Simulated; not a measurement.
The actinium ion Ac80+, configuration [He] 2s2 2p5 (the NIST ground configuration).

Method: scalar-relativistic Kohn-Sham, PBE, spin-polarised, spherical densities, finite nucleus; open shells are filled with parallel spins first (spin-orbit coupling, left out, can overturn this in heavy ions); Fermi nuclear charge, rms radius 5.6697 fm; computed with a radial shooting solver on a logarithmic mesh with Libxc functionals.

Energy parts (hartree):
total: -15860.9512
kinetic: 19497.8762
electron-nucleus: -36050.1778
Hartree: 849.7643
exchange-correlation: -158.4138

Orbitals (lengths in bohr, moments of r in powers of bohr; <r^-3> diverges for s and p1/2; r(max) is where P^2 peaks):
| orbital | occ. | eigenvalue (hartree) | <r^-3> | <r> | <1/r> | r(max) |
|---|---|---|---|---|---|---|
| 1s up | 1 | -4248.014 | - | 0.01431 | 115.8 | 0.008613 |
| 1s down | 1 | -4247.334 | - | 0.01431 | 115.8 | 0.008612 |
| 2s up | 1 | -1018.944 | - | 0.05916 | 27.79 | 0.05029 |
| 2s down | 1 | -1017.831 | - | 0.05918 | 27.77 | 0.05030 |
| 2p up | 3 | -905.4374 | 43250 | 0.05431 | 23.61 | 0.04239 |
| 2p down | 2 | -904.1680 | 43210 | 0.05434 | 23.60 | 0.04241 |
| 3s up | 0 | -423.8862 | - | 0.1416 | 11.29 | 0.1349 |
| 3s down | 0 | -423.5650 | - | 0.1417 | 11.28 | 0.1350 |
| 3p up | 0 | -390.8304 | 12960 | 0.1412 | 10.09 | 0.1343 |
| 3p down | 0 | -390.4848 | 12940 | 0.1413 | 10.09 | 0.1344 |
| 3d up | 0 | -369.6295 | 1568 | 0.1247 | 9.425 | 0.1063 |
| 3d down | 0 | -369.2262 | 1563 | 0.1248 | 9.415 | 0.1064 |

The highest occupied level is 2p down at -24604 eV. The spin density at the nucleus is -261.4 e/bohr^3 (1s -653.7, 2s 392.3).

Time and hardware: the run behind this took 0.08 s (wall time) on one thread (processor not recorded).
